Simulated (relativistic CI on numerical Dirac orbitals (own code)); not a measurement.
# Electric-dipole transitions in Hs LXXXII

These numbers are calculated, not measured: Dirac-Coulomb-Breit CI, separate exchange-only KLI orbitals for each configuration, QED by a radiative potential, unscaled Slater integrals (own radial code, finite nucleus).

CI space (outside the closed core [Ne]): 3s2.3p6.3d9, 3s2.3p5.3d10, 3s.3p6.3d10, 3s2.3p6.3d8.4s, 3s2.3p6.3d8.4p, 3s2.3p6.3d8.4d, 3s2.3p4.3d10.4s, 3s2.3p5.3d9.4s, 3s2.3p6.3d8.4f, 3s2.3p6.3d7.4s2, 3s2.3p4.3d10.4p, 3s2.3p5.3d9.4p, 3s2.3p4.3d10.4d, 3s2.3p6.3d7.4s.4p, 3s.3p5.3d10.4s, 3s2.3p5.3d9.4d, 3s2.3p6.3d7.4s.4d, 3s2.3p6.3d8.5s, 3s2.3p6.3d7.4p2, 3s2.3p5.3d8.4s2, 3s2.3p5.3d9.4f, 3s2.3p6.3d8.5p, 3s.3p5.3d10.4p, 3s.3p6.3d9.4s, 3s2.3p6.3d7.4p.4d, 3s2.3p6.3d8.5d, 3s2.3p5.3d8.4s.4p, 3s2.3p6.3d8.5f, 3s.3p5.3d10.4d, 3s2.3p6.3d8.5g, 3s2.3p6.3d7.4d2, 3s2.3p5.3d8.4s.4d, 3s.3p6.3d9.4p, 3s2.3p5.3d8.4p2, 3p6.3d10.4s, 3s2.3p4.3d9.4s2. Levels of other configurations are missing.

```
λ vac (nm)                        Lower                         Upper   A (s⁻¹)        gf  Branching (%)
   0.19796       3s2.3p6.3d9 2D_5/2 [1]  3s2.3p5.3d9.4d 2F°_7/2 [295]  3.29e+14  1.55e+00           96.1
   0.19803       3s2.3p6.3d9 2D_5/2 [1]  3s2.3p5.3d9.4d 2D°_5/2 [294]  3.69e+14  1.30e+00           96.4
   0.19831       3s2.3p6.3d9 2D_3/2 [2]  3s2.3p5.3d9.4d 2D°_3/2 [376]  6.07e+14  1.43e+00           98.4
   0.19837       3s2.3p6.3d9 2D_3/2 [2]  3s2.3p5.3d9.4d 2F°_5/2 [375]  5.25e+14  1.86e+00           98.1
   0.19892       3s2.3p6.3d9 2D_5/2 [1]  3s2.3p5.3d9.4d 2F°_7/2 [279]  2.44e+14  1.16e+00           96.9
   0.19939       3s2.3p6.3d9 2D_5/2 [1]  3s2.3p5.3d9.4d 2P°_3/2 [271]  4.03e+14  9.60e-01           98.6
   0.19948       3s2.3p6.3d9 2D_5/2 [1]  3s2.3p5.3d9.4d 2D°_5/2 [270]  3.54e+14  1.27e+00           98.6
   0.20937       3s2.3p6.3d9 2D_3/2 [2]  3s2.3p6.3d8.4f 2F°_5/2 [311]  7.95e+14  3.14e+00           99.9
   0.20963       3s2.3p6.3d9 2D_3/2 [2]  3s2.3p6.3d8.4f 2F°_5/2 [307]  2.50e+14  9.88e-01           99.8
   0.20986       3s2.3p6.3d9 2D_5/2 [1]  3s2.3p6.3d8.4f 2D°_5/2 [224]  1.87e+15  7.40e+00           99.9
   0.20993       3s2.3p6.3d9 2D_5/2 [1]  3s2.3p6.3d8.4f 2F°_7/2 [222]  1.49e+15  7.88e+00           99.9
   0.20998       3s2.3p6.3d9 2D_5/2 [1]  3s2.3p6.3d8.4f 2G°_7/2 [220]  4.97e+14  2.63e+00           99.9
   0.21010       3s2.3p6.3d9 2D_5/2 [1]  3s2.3p6.3d8.4f 2P°_3/2 [217]  1.83e+15  4.83e+00           99.9
   0.21023       3s2.3p6.3d9 2D_3/2 [2]  3s2.3p6.3d8.4f 2D°_3/2 [304]  1.51e+15  4.00e+00           99.9
   0.21026       3s2.3p6.3d9 2D_3/2 [2]  3s2.3p6.3d8.4f 2F°_5/2 [303]  1.02e+15  4.07e+00           99.9
   0.22272       3s2.3p6.3d9 2D_5/2 [1]  3s2.3p6.3d8.4f 2F°_7/2 [153]  8.41e+14  5.01e+00           99.9
   0.22272       3s2.3p6.3d9 2D_3/2 [2]  3s2.3p6.3d8.4f 2P°_1/2 [244]  2.26e+15  3.36e+00          100.0
   0.22277       3s2.3p6.3d9 2D_3/2 [2]  3s2.3p6.3d8.4f 2D°_3/2 [243]  1.98e+15  5.89e+00           98.4
   0.22289       3s2.3p6.3d9 2D_3/2 [2]  3s2.3p6.3d8.4f 2F°_5/2 [242]  1.80e+15  8.04e+00           99.6
   0.22322     3s2.3p5.3d10 2P°_3/2 [3]   3s2.3p5.3d9.4f 2D_5/2 [367]  1.56e+15  7.00e+00           99.3
   0.22333       3s2.3p6.3d9 2D_5/2 [1]  3s2.3p6.3d8.4f 2F°_7/2 [152]  9.39e+14  5.62e+00           99.9
   0.22335       3s2.3p6.3d9 2D_5/2 [1]  3s2.3p6.3d8.4f 2D°_5/2 [151]  1.53e+15  6.86e+00          100.0
   0.22348     3s2.3p5.3d10 2P°_3/2 [3]   3s2.3p5.3d9.4f 2P_3/2 [366]  1.57e+15  4.71e+00           99.3
   0.22404     3s2.3p5.3d10 2P°_3/2 [3]   3s2.3p5.3d9.4f 2P_1/2 [362]  1.54e+15  2.32e+00           99.4
   0.22416       3s2.3p6.3d9 2D_5/2 [1]  3s2.3p6.3d8.4f 2D°_3/2 [150]  4.00e+14  1.20e+00           99.9
   0.22428       3s2.3p6.3d9 2D_5/2 [1]  3s2.3p6.3d8.4f 2P°_3/2 [149]  5.72e+14  1.73e+00           99.9
   0.22503     3s2.3p5.3d10 2P°_3/2 [3]   3s2.3p5.3d9.4f 2D_5/2 [355]  2.60e+14  1.18e+00           95.1
   0.25868       3s2.3p6.3d9 2D_5/2 [1]   3s2.3p6.3d8.4p 2D°_5/2 [40]  1.50e+14  9.00e-01           96.4
   0.25907       3s2.3p6.3d9 2D_5/2 [1]   3s2.3p6.3d8.4p 2F°_7/2 [37]  1.16e+14  9.34e-01           93.2
   0.46363     3s2.3p5.3d10 2P°_3/2 [3]        3s.3p6.3d10 2S_1/2 [5]  1.68e+14  1.08e+00           99.5
    1.1321  3s2.3p6.3d8.4p 4D°_7/2 [11]    3s2.3p6.3d8.4d 4P_5/2 [68]  3.25e+13  3.75e+00           97.7
    1.1381  3s2.3p6.3d8.4p 4D°_7/2 [11]    3s2.3p6.3d8.4d 4F_7/2 [65]  1.42e+13  2.21e+00           51.2
    1.1401  3s2.3p6.3d8.4p 2G°_9/2 [12]    3s2.3p6.3d8.4d 4F_7/2 [65]  1.31e+13  2.04e+00           47.3
    1.1509  3s2.3p6.3d8.4p 2G°_9/2 [12]    3s2.3p6.3d8.4d 2G_9/2 [64]  1.43e+13  2.84e+00           63.4
    1.1530  3s2.3p6.3d8.4p 2F°_5/2 [14]    3s2.3p6.3d8.4d 2G_7/2 [66]  2.09e+13  3.34e+00           92.8
    1.1578  3s2.3p6.3d8.4p 4G°_7/2 [24]   3s2.3p6.3d8.4d 4H_9/2 [113]  2.00e+13  4.02e+00           98.5
    1.1592    3s2.3p6.3d8.4s 2F_7/2 [7]   3s2.3p5.3d9.4s 2D°_5/2 [52]  2.26e+13  2.73e+00           26.9
    1.1595  3s2.3p6.3d8.4p 2G°_9/2 [12]   3s2.3p6.3d8.4d 2H_11/2 [63]  2.00e+13  4.83e+00           99.7
    1.1619  3s2.3p6.3d8.4p 2H°_9/2 [28]  3s2.3p6.3d8.4d 2I_11/2 [123]  1.99e+13  4.83e+00           99.7
    1.1628    3s2.3p6.3d8.4s 4F_9/2 [6]   3s2.3p5.3d9.4s 4D°_7/2 [51]  1.48e+13  2.40e+00           38.7
    1.2036    3s2.3p6.3d8.4s 2D_5/2 [8]   3s2.3p5.3d9.4s 2D°_5/2 [48]  1.45e+13  1.89e+00           43.1
    1.2096    3s2.3p6.3d8.4s 4F_9/2 [6]   3s2.3p5.3d9.4s 4F°_9/2 [45]  1.15e+13  2.52e+00           75.6
    1.2346   3s2.3p6.3d8.4s 4F_7/2 [16]   3s2.3p6.3d8.4p 4G°_9/2 [74]  1.76e+13  4.02e+00           99.7
    1.2354    3s2.3p6.3d8.4s 4F_9/2 [6]  3s2.3p6.3d8.4p 4G°_11/2 [38]  1.75e+13  4.81e+00          100.0
    1.2383   3s2.3p6.3d8.4s 2G_9/2 [20]  3s2.3p6.3d8.4p 2H°_11/2 [86]  1.75e+13  4.82e+00          100.0
```

Terms are leading LS components. Brackets give the number of a level in order of energy, since labels repeat. The list gives strong lines, with weight on those to low levels, without lines whose two gauges differ by over a factor of 2.5, among the lowest 400 of 5304 levels, so that lines to higher ones, which can be the strongest, are missing. Levels whose partners in the same complex of configurations lie outside the list can be far off, and so can their lines. Rates are taken at the computed energies, electric ones in the length gauge.

At this charge energies of transitions that change n are usually good to better than 1 %, and those within a shell (Δn = 0) to a few per cent.

LS names give the leading component of a level, which can be under half, so a name can repeat, a term be missing and a line seem to break the LS rules.

Run time: the run behind this took 5.1 s on one thread (processor not recorded).
